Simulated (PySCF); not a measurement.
## Complete the spectrum of B(OCMe2)Cl3

B(OCMe2)Cl3, C3H6BCl3O.
SMILES: `CC(C)=O->B(Cl)(Cl)Cl`

Method used: TDDFT wB97X-D/def2-SVPD, vertical, gas phase, core orbitals frozen in the response in PySCF 2.14.0, density-fitted response routines. One conformer (not necessarily the lowest) at the PBE0-D3(BJ)/def2-SVP geometry, without solvent, vibrations or thermal averaging.

Lowest singlets, with some entries withheld (?).

```json
{"state": "S1", "E (eV)": "4.89", "f": "0.0043", "main configurations (H = HOMO, L = LUMO)": "H→L (94%)"}
{"state": "S2", "E (eV)": "5.00", "f": "0.0018", "main configurations (H = HOMO, L = LUMO)": "H-1→L (48%), H-5→L (34%), H-6→L (14%)"}
{"state": "S3", "E (eV)": "5.31", "f": "0.019", "main configurations (H = HOMO, L = LUMO)": "H-2→L (93%)"}
{"state": "S4", "E (eV)": "5.47", "f": "0.0006", "main configurations (H = HOMO, L = LUMO)": "H-1→L (45%), H-5→L (27%), H-3→L (15%)"}
{"state": "S5", "E (eV)": "5.91", "f": "0.0002", "main configurations (H = HOMO, L = LUMO)": "H-3→L (82%), H-5→L (9%)"}
{"state": "S6", "E (eV)": "?", "f": "0.020", "main configurations (H = HOMO, L = LUMO)": "H-4→L (95%)"}
{"state": "S7", "E (eV)": "?", "f": "0.0016", "main configurations (H = HOMO, L = LUMO)": "H-6→L (60%), H-5→L (28%)"}
{"state": "S8", "E (eV)": "?", "f": "0.120", "main configurations (H = HOMO, L = LUMO)": "H-7→L (92%)"}
{"state": "S9", "E (eV)": "?", "f": "0.0000", "main configurations (H = HOMO, L = LUMO)": "H→L+1 (66%), H→L+2 (22%)"}
{"state": "S10", "E (eV)": "?", "f": "0.0007", "main configurations (H = HOMO, L = LUMO)": "H-9→L (94%)"}
```

Q: Supply the missing values.

A: 
- S6: E = 5.96 eV
- S7: E = 6.46 eV
- S8: E = 7.61 eV
- S9: E = 7.81 eV
- S10: E = 7.90 eV

Q: How far apart are S3 and S9, in eV and cm⁻¹?

A: 7.807 − 5.306 = 2.501 eV, or about 20170 cm⁻¹.

Q: Where do the lowest triplets lie (Tamm–Dancoff)?

A: T1 4.70 eV, H-5→L (39%), H-6→L (26%), H-1→L (25%); T2 4.84 eV, H→L (93%); T3 5.10 eV, H-2→L (77%), H-4→L (13%); T4 5.39 eV, H-1→L (68%), H-3→L (12%), H-5→L (11%). E(S1) − E(T1) = +0.19 eV.

Q: What is the mean static polarisability from the same response equations?

A: 95.5 au (14.16 Å³), with principal values 86.9, 92.4 and 107.4 au.

The TDDFT wB97X-D/def2-SVPD run behind this (14 atoms in its input) took 2.2 min of wall time on one thread of AMD EPYC, with a peak memory of 1 GiB. The host was shared, so the time is rough.
